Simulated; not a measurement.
Relaxation path of Ga(Me)2 (intended: SMILES [CH3][Ga][CH3]) (all coordinates scaled by 0.88). Level of theory: B3LYP (VWN5)/def2-TZVP, unrestricted.

```xyz
9

Ga     0.6372    -0.0962     0.7579
C      1.2610     0.1771    -1.0190
H      1.8897    -0.5004    -1.2824
H      1.6797     1.0346    -1.1199
H      0.5004     0.1358    -1.6059
C     -1.2417    -0.1750     1.0400
H     -1.5957    -0.9400     0.5752
H     -1.6587     0.6156     0.6837
H     -1.4720    -0.2514     1.9705
```
Charge 0, spin multiplicity 2.

Energy above the end point at the optimiser's evaluations (trial steps that it rejected included):

(evaluation, kcal/mol): (1, 55.85); (2, 4.63); (4, 0.25); (5, 0.13); (7, 0.05); (8, 0.05); (10, 0.03); (11, 0.02); (12, 0.02); (14, 0.01); (15, 0.01); (17, 0.01); (18, 0.01); (19, 0.00); (21, 0.00); (22, 0.00); (24, 0.00); (25, 0.00); (27, 0.00); (28, 0.00)

Distances along the way (Å):

```json
[
 {"evaluation": "1", "C2–H4": "0.96", "C2–H5": "0.96", "C6–H8": "0.96"},
 {"evaluation": "6", "C2–H4": "1.09", "C2–H5": "1.09", "C6–H8": "1.09"},
 {"evaluation": "11", "C2–H4": "1.10", "C2–H5": "1.09", "C6–H8": "1.09"},
 {"evaluation": "17", "C2–H4": "1.09", "C2–H5": "1.09", "C6–H8": "1.09"},
 {"evaluation": "22", "C2–H4": "1.09", "C2–H5": "1.09", "C6–H8": "1.09"},
 {"evaluation": "28", "C2–H4": "1.09", "C2–H5": "1.09", "C6–H8": "1.09"}
]
```

Outcome: the intended bonds are there; minimum. <S²> = 0.75.
